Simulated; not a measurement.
A nudged elastic band was laid between two geometries of B₂H₇N₃O (13 atoms, charge 0, multiplicity 1).

Level of theory: RKS PBE0-D4/6-31G* in the program.

```
movable images  : 7
climbing image  : yes
spring          : 5.0 eV/Å²
optimiser       : quadratic models (default)
start path      : IDPP
force threshold : 0.03 eV/Å
iteration limit : 60
end points      : relaxed
```

Image 0:

```xyz
13
Properties=species:S:1:pos:R:3
N 0.327 -2.075 0.632
B 0.454 -0.717 0.216
N 1.730 -0.107 0.099
N -0.753 0.031 -0.110
B -0.899 1.389 -0.446
O -2.153 1.868 -0.735
H 1.115 -2.626 0.931
H -0.556 -2.484 0.886
H 2.589 -0.571 0.342
H 1.855 0.822 -0.265
H -1.619 -0.497 -0.109
H 0.055 2.127 -0.481
H -2.125 2.807 -0.944
```

Image 8:

```xyz
13
Properties=species:S:1:pos:R:3
N 0.335 -2.080 0.611
B 0.454 -0.708 0.241
N 1.722 -0.069 0.212
N -0.751 0.026 -0.119
B -0.897 1.378 -0.483
O -2.152 1.849 -0.785
H -0.553 -2.517 0.794
H 1.114 -2.618 0.953
H 2.584 -0.553 0.401
H 1.847 0.862 -0.146
H -1.616 -0.502 -0.113
H 0.056 2.116 -0.533
H -2.123 2.782 -1.017
```

Question: Which bonds break or form, and what moves?

Answer: No bond is made or broken. The dihedral H7–N1–B2–N4 goes from -176 to -11°. The two ends are copies of one structure, up to a mirror image or an exchange of like atoms.

Question: Give the energies along the band, and the barrier.

Answer: The run converged. The highest image is number 4 of 0 to 8, 0.41 eV above the ends, which have the same energy within 2 meV. A vibrational analysis at the climbing image gives one clearly imaginary mode, 356i cm⁻¹: a first-order saddle point.

```json
{"image": "0", "path coordinate (Å)": "0.00", "energy (eV)": "0.00", "dihedral H7–N1–B2–N4 (°)": "-176"}
{"image": "1", "path coordinate (Å)": "0.47", "energy (eV)": "0.04", "dihedral H7–N1–B2–N4 (°)": "172"}
{"image": "2", "path coordinate (Å)": "0.94", "energy (eV)": "0.18", "dihedral H7–N1–B2–N4 (°)": "160"}
{"image": "3", "path coordinate (Å)": "1.41", "energy (eV)": "0.34", "dihedral H7–N1–B2–N4 (°)": "143"}
{"image": "4", "path coordinate (Å)": "1.88", "energy (eV)": "0.41", "dihedral H7–N1–B2–N4 (°)": "121"}
{"image": "5", "path coordinate (Å)": "2.46", "energy (eV)": "0.31", "dihedral H7–N1–B2–N4 (°)": "89"}
{"image": "6", "path coordinate (Å)": "3.03", "energy (eV)": "0.11", "dihedral H7–N1–B2–N4 (°)": "53"}
{"image": "7", "path coordinate (Å)": "3.61", "energy (eV)": "0.00", "dihedral H7–N1–B2–N4 (°)": "12"}
{"image": "8", "path coordinate (Å)": "4.19", "energy (eV)": "0.00", "dihedral H7–N1–B2–N4 (°)": "-11"}
```

Question: What is the geometry of the highest image?

Answer: 
```xyz
13
Properties=species:S:1:pos:R:3
N 0.114 -2.086 0.764
B 0.335 -0.670 0.379
N 1.534 0.015 0.674
N -0.742 -0.010 -0.318
B -0.839 1.306 -0.819
O -1.987 1.691 -1.459
H 0.816 -2.696 0.353
H 0.191 -2.215 1.769
H 2.299 -0.424 1.158
H 1.702 0.977 0.420
H -1.545 -0.613 -0.465
H 0.075 2.084 -0.687
H -1.931 2.606 -1.754
```

Question: What are the harmonic wavenumbers there?

Answer: 356i, 112, 158, 167, 343, 391, 424, 481, 503, 544, 609, 705, 776, 828, 913, 936, 1017, 1037, 1133, 1165, 1256, 1378, 1409, 1548, 1641, 1672, 2589, 3528, 3602, 3611, 3642, 3748, 3884 cm⁻¹.

Run time: 4.3 min on 2 threads of Arm Neoverse V2, on a shared host, peak memory 0.23 GiB.
